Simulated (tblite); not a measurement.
Species: C3H4OSi.
Numbering: `[O:1]=[c:2]1[cH:3][c:4]1[SiH3:5]` (hydrogens: H6 on C3; H7, H8, H9 on Si5)

The geometry is computed with GFN2-xTB (gas phase).

Problem. List the bond lengths and angles at this level.

Solution. 
| bond | length (Å) |
| --- | --- |
| O1=C2 | 1.193 |
| C2–C3 | 1.414 |
| C3–C4 | 1.359 |
| C4–Si5 | 1.869 |
| C2–C4 | 1.446 |
| C3–H6 | 1.067 |
| Si5–H7, Si5–H8, Si5–H9 | 1.462 |

Bonds in one row agree within 0.01 Å and their mean is given. A selection of angles:
| angle | degrees |
| --- | --- |
| O1–C2–C3 | 152.6 |
| O1–C2–C4 | 150.7 |
| C3–C2–C4 | 56.7 |
| C2–C3–C4 | 62.8 |
| C2–C3–H6 | 152.4 |
| C4–C3–H6 | 144.7 |
| C3–C4–Si5 | 147.4 |
| C2–C4–C3 | 60.5 |
| C2–C4–Si5 | 152.1 |
| C4–Si5–H7 | 106.2 |
| C4–Si5–H8 | 109.4 |
| H7–Si5–H8 | 111.2 |

The 3 C–C bonds span 1.359 Å (C3–C4, drawn aromatic) to 1.446 Å (C2–C4, drawn aromatic), a spread of 0.087 Å. Si5 (SiH3 silicon) is tetrahedral (angles from 106.2° to 112.4°). The 3-membered ring C2–C3–C4 has internal angles of 56.7° to 62.8°. The 5 heavy atoms lie in one plane (0.000 Å rms).

Point group: Cs (every atom within 0.08 Å of its image). Its GFN2-xTB frequencies are all real (lowest 55 cm⁻¹).

Hardware: one thread, Arm Neoverse V1 (aarch64), no GPU (shared host). Cost: 0.14 s of wall time. That covers the optimisation of the geometry.
